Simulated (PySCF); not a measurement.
Al(H)2(Cl)(HOMe) (CH₆AlClO), SMILES CO.[AlH2][Cl] (of its parts, which are bonded in the computed structure), neutral, multiplicity 1. Atoms are numbered in the order given.

```xyz
10

Al     1.0569     0.1614     0.3534
H      1.0013     0.6130     1.8806
H      2.2890     0.5522    -0.5756
Cl     0.0595    -1.7045    -0.0363
C     -1.6569     1.4073    -0.0967
O     -0.2705     1.3581    -0.4854
H     -1.7850     2.0228     0.8065
H     -1.9439     0.3688     0.1091
H     -2.2572     1.7991    -0.9291
H      0.0497     2.2141    -0.8062
```
Charge 0, spin multiplicity 1.

Geometry optimised at r2SCAN-D4/def2-SVP. The structure was generated by enumeration; whether it is a known compound was not checked.

These are PySCF with PBE0/pcSseg-1 values and carry that method's errors.

GIAO shieldings, no solvent; atoms listed in one row are averaged. δ = σ(ref) − σ: ¹H against TMS (σ = 31.56 ppm); ³⁵Cl against HCl (σ = 945.9 ppm); ¹³C against TMS (σ = 186.3 ppm); ¹⁷O against H2O (σ = 334.2 ppm), references at their B3LYP-D3(BJ)/def2-TZVP geometries, non-relativistic (without spin–orbit terms, shifts of atoms bonded to Cl or Br come out too high).

```
nucleus       atoms  count  δ (ppm)
-------  ----------  -----  -------
¹H               H2      1     4.56
¹H               H3      1     4.46
¹H       H7, H8, H9      3     4.25
¹H              H10      1     2.08
³⁵Cl            Cl4      1    -42.8
¹³C              C5      1     56.5
¹⁷O              O6      1     22.2
```
